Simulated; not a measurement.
Reactions of C₂H₈O₂Si, SMILES `OCOC[SiH3]`.

Isolated molecules relaxed with PBE0-D4/def2-TZVP; ΔE leaves out vibrations. CCSD(T)/CBS is the MP2 limit (def2-TZVPP, def2-QZVPP) plus CCSD(T) − MP2 in def2-TZVPP, frozen cores. This one scheme is used for every species. Functionals use def2-TZVPP. def2 core potentials past Kr. For Br, Cd, Se, Sn outer-core shells are correlated without core-valence functions, which leaves a few kJ/mol of doubt a bond. Scalar relativity is left out up to krypton. Each species was taken in one conformer, which may not be the lowest.

```
                                                                                    reaction  PBE-D4 (kJ/mol)  ωB97M-V (kJ/mol)  r2SCAN-D4 (kJ/mol)  CCSD(T)/CBS(def2) (kJ/mol)
                                                 `OCOC[SiH3]` + `BCS` → `BCSC[SiH3]` + `OCO`              -57               -56                 -56                         -61
                                  `OCOC[SiH3]` + `[SiH3][SeH]` → `[SiH3]C[Se][SiH3]` + `OCO`              -52               -50                 -50                         -58
                                             `OCOC[SiH3]` + `N=CF` → `F/C=N/[SiH3]` + `COCO`              -61               -68                 -69                         -68
                                 `OCOC[SiH3]` + `OB1N[SiH2]1` → `[SiH3]OB1N[SiH2]1` + `COCO`             -101              -115                -116                        -119
                              `OCOC[SiH3]` + `[NH2][Sn][OH]` → `[NH2][Sn][O][SiH3]` + `COCO`             -115              -129                -128                        -133
`OCOC[SiH3]` + `[OH][Al]([O][SiH3])[O][SiH3]` → `[SiH3][O][Al]([O][SiH3])[O][SiH3]` + `COCO`             -111              -127                -127                        -130
                                   `OCOC[SiH3]` + `N[SiH](O)S` → `N[SiH](O)S[SiH3]` + `COCO`              -83               -84                 -86                         -86
                                `OCOC[SiH3]` + `[OH][Cd][Br]` → `[SiH3][O][Cd][Br]` + `COCO`             -107              -126                -124                        -128
                                                         `OCOC[SiH3]` + H₂O → `OCOCO` + SiH₄               32                29                  28                          36
```

Largest T1 diagnostic: 0.017, for `[NH2][Sn][OH]`.

Wall-clock times of runs on species here (3 to 16 atoms): PBE-D4/def2-TZVPP single point (22 runs), 0.25 to 4.5 s each on 2 to 8 threads, plus one NVIDIA H100 GPU for one of the runs; B97M-V/def2-TZVPP single point (15 runs), 0.55 to 13 s each on 2 to 8 threads, plus one NVIDIA H100 GPU for one of the runs; MP2/def2-QZVPP single point (17 runs), 4.1 to 45 s each on 2 to 8 threads, plus one NVIDIA H100 GPU for one of the runs; PBE0-D4/def2-TZVP vibrational analysis (15 runs), 0.8 s to 2.8 min each on 2 to 8 threads, plus one NVIDIA H100 GPU for one of the runs. They ran on various AMD EPYC and Arm Neoverse processors (where recorded). Some hosts and some GPUs were shared, so the times are rough. The program was a development build.
